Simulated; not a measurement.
A set of 12 reactions (carbene extrusion), with CCSD(T)/CBS values in kJ/mol:

```tsv
reaction	ΔE
`C=C(C)C(=O)Cl` → `C=CC(=O)Cl` + `[CH2]` (triplet)	446.9
`CO[SiH](O)[SiH3]` → `[CH2]` (triplet) + `O[SiH](O)[SiH3]`	380.3
`BN(C)C=C` → `BNC=C` + `[CH2]` (triplet)	415.1
`OC(CF)C(F)F` → `[CH]F` + `OC(F)CF`	376.2
`C[SiH]1CCO1` → `C1C[SiH2]O1` + `[CH2]` (triplet)	487.6
`CB[SiH2]C` → `B[SiH2]C` + `[CH2]` (triplet)	486.4
`B[Se]C` → `[CH2]` (triplet) + `B[SeH]`	436.6
`CC(C)(Cl)Cl` → `CC(Cl)Cl` + `[CH2]` (triplet)	452.9
`C[CH2][Al]([CH3])[F]` → `[CH3][Al]([CH3])[F]` + `[CH2]` (triplet)	417.0
`C[Si](N)(S)Cl` → `[CH2]` (triplet) + `N[SiH](S)Cl`	489.1
`BCOC(F)F` → `F[C]F` + `BCO`	256.3
`CCSCS` → `[CH2]` (triplet) + `CSCS`	431.3
```

Computed with an electronic-structure code on PBE0-D4/def2-TZVP structures; ΔE is electronic, products minus reactants. CCSD(T)/CBS is the MP2 limit (def2-TZVPP, def2-QZVPP) plus CCSD(T) − MP2 in def2-TZVPP, frozen cores. This one scheme is used for every species. DFT in def2-TZVPP. B3LYP here is the variant with VWN-RPA as its local correlation; programs differ in this. Triplets are unrestricted, without spin–orbit coupling. For Se outer-core shells are correlated without core-valence functions, which leaves a few kJ/mol of doubt a bond. Scalar relativity is left out up to krypton. Each species was taken in one conformer, which may not be the lowest. Close contacts that the SMILES don't draw, and that count in the energies: O···B 1.68 Å in `BCO`.

Problem. Give the mean, mean absolute and largest difference (level minus CCSD(T)/CBS, kJ/mol) for: PBE-D4, r2SCAN-D4, PBE0-D4, B3LYP-D4, ωB97X-V, B2PLYP, r2SCAN, PBE0, B3LYP, HF/def2-TZVPP, CCSD/def2-TZVPP, CCSD(T)/def2-TZVPP, MP2/CBS(def2), CCSD/CBS(def2). (An estimate is asked.)

Solution. The program gave:
```
             level    mean  mean absolute  largest
            PBE-D4     6.1            6.3     12.7
         r2SCAN-D4   -15.6           21.2    -26.3
           PBE0-D4     1.2            5.8     21.1
          B3LYP-D4    -6.2            7.3    -12.5
           ωB97X-V     9.6            9.6     16.1
            B2PLYP    -9.3            9.3    -14.8
            r2SCAN   -17.6           22.6    -28.2
              PBE0    -5.0            9.6    -14.9
             B3LYP   -17.6           17.6    -27.0
     HF/def2-TZVPP  -128.8          130.5   -157.1
   CCSD/def2-TZVPP   -19.9           20.0    -24.8
CCSD(T)/def2-TZVPP   -10.2           10.2    -12.4
     MP2/CBS(def2)    15.0           15.0     26.8
    CCSD/CBS(def2)    -9.7           10.6    -13.2
```

The largest T1 diagnostic in the set is 0.018, for `[CH]F` (customary mark 0.02).

CCSD(T)/CBS is a level of theory with its own doubt, and the functionals carry their triple-zeta basis error, so these figures describe this set and don't rank the functionals.

Wall times of runs on species here (3 to 13 atoms): PBE-D4/def2-TZVPP single point (27 runs), 0.5 to 4.3 s each on 2 to 8 threads; B3LYP-D4/def2-TZVPP single point (27 runs), 0.66 to 9 s each on 2 to 8 threads; wB97X-V/def2-TZVPP single point (27 runs), 0.96 to 14 s each on 2 to 8 threads; CCSD(T)/def2-QZVPP single point (6 runs), 5.5 s to 3.2 min each on 2 threads, plus one NVIDIA H100 GPU for 3 of the runs; MP2/def2-QZVPP single point (21 runs), 9 to 52 s each on 2 to 8 threads; PBE0-D4/def2-TZVP vibrational analysis (23 runs), 1.9 s to 4.1 min each on 2 to 8 threads, plus one NVIDIA H100 GPU for one of the runs. They ran on various AMD EPYC, Arm Neoverse and Intel Xeon processors (where recorded). Some hosts and some GPUs were shared, and the program was a development build.
